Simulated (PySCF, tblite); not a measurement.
Compound: C₄H₁₂GeSSi₂.
Z-matrix (Å and degrees, GFN2-xTB geometry), rows numbered from 1:
```
C 
S   1  1.8134
C   2  1.7712  1  104.19
C   3  1.3467  2  117.18  1   166.91
C   4  1.5021  3  120.77  2    -1.42
Si  4  1.8900  3  122.94  2   177.73
Si  6  2.3151  4  102.13  3    -2.06
Ge  3  1.9805  2  121.31  1   -17.55
H   1  1.0868  2  110.43  3    60.40
H   1  1.0864  2  109.71  3   -62.15
H   1  1.0862  2  105.79  3   179.37
H   5  1.0912  4  110.35  3   -46.72
H   5  1.0908  4  110.08  3    71.27
H   5  1.0878  4  111.52  3  -168.19
H   6  1.4727  4  108.24  3   120.36
H   6  1.4717  4  108.70  3  -124.28
H   7  1.4649  6  118.10  4   116.59
H   7  1.4646  6  117.54  4  -114.84
H   8  1.5193  3  105.58  2   -50.07
H   8  1.5190  3  107.35  2    57.38
```

Jobs on this species (20 atoms, 112 electrons) with PySCF (density fitting) and tblite. Hardware of each: Arm Neoverse V1, one thread, shared host. The host was shared with other jobs, so the times are rough.

| level and settings | work | basis functions | SCF cycles | wall time |
| --- | --- | --- | --- | --- |
| GFN2-xTB | L-BFGS relaxation | – | – | ? |
| GFN2-xTB | Hessian by finite differences | – | – | – |
| PBE0/pcSseg-1 | shieldings, ring-centre shieldings, charges and field gradients | 241 | 12 | 83 s |

Question: Fill in the missing figures.

Answer: 
